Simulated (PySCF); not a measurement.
Spinor energies of Fm⁸²⁺ (fermium, charge +82)

Start: [Ar]. Calculated with PySCF 2.14 in an even-tempered Gaussian basis (17 s from 12 bohr⁻², ratio 2.6; 15 p from 16 bohr⁻², ratio 2.6; 5 d from 16 bohr⁻², ratio 2.8; 3 f from 240 bohr⁻², ratio 2.8): generalised Hartree-Fock with the X2C-1e Hamiltonian and a Gaussian nucleus; spin-orbit coupling (SO) screened by Boettger's factors.

```json
{"spinor shell": "1s1/2", "electrons": "2", "ε, screened SO (eV)": "-150418.1", "weight of nominal j (screened SO)": "1.000", "rms radius, screened SO (bohr)": "0.0133"}
{"spinor shell": "2s1/2", "electrons": "2", "ε, screened SO (eV)": "-35174.3", "weight of nominal j (screened SO)": "1.000", "rms radius, screened SO (bohr)": "0.0538"}
{"spinor shell": "2p1/2", "electrons": "2", "ε, screened SO (eV)": "-34305.1", "weight of nominal j (screened SO)": "1.000", "rms radius, screened SO (bohr)": "0.0446"}
{"spinor shell": "2p3/2", "electrons": "4", "ε, screened SO (eV)": "-28379.4", "weight of nominal j (screened SO)": "1.000", "rms radius, screened SO (bohr)": "0.0549"}
{"spinor shell": "3s1/2", "electrons": "2", "ε, screened SO (eV)": "-13802.5", "weight of nominal j (screened SO)": "1.000", "rms radius, screened SO (bohr)": "0.132"}
{"spinor shell": "3p1/2", "electrons": "2", "ε, screened SO (eV)": "-13447.7", "weight of nominal j (screened SO)": "1.000", "rms radius, screened SO (bohr)": "0.124"}
{"spinor shell": "3p3/2", "electrons": "4", "ε, screened SO (eV)": "-11858.4", "weight of nominal j (screened SO)": "1.000", "rms radius, screened SO (bohr)": "0.142"}
```

| quantity | screened SO |
| --- | --- |
| E (hartree) | -26079.10459 |
| M_J | 0 |
| ⟨J²⟩ | 0.000 |
| ⟨L²⟩ | 0.237 |
| ⟨S²⟩ | 0.237 |

Breit and QED terms are absent; they matter most for the inner s and p1/2 levels.

Densities and radii are taken from the X2C orbitals without a picture-change correction, which distorts them close to the nucleus.
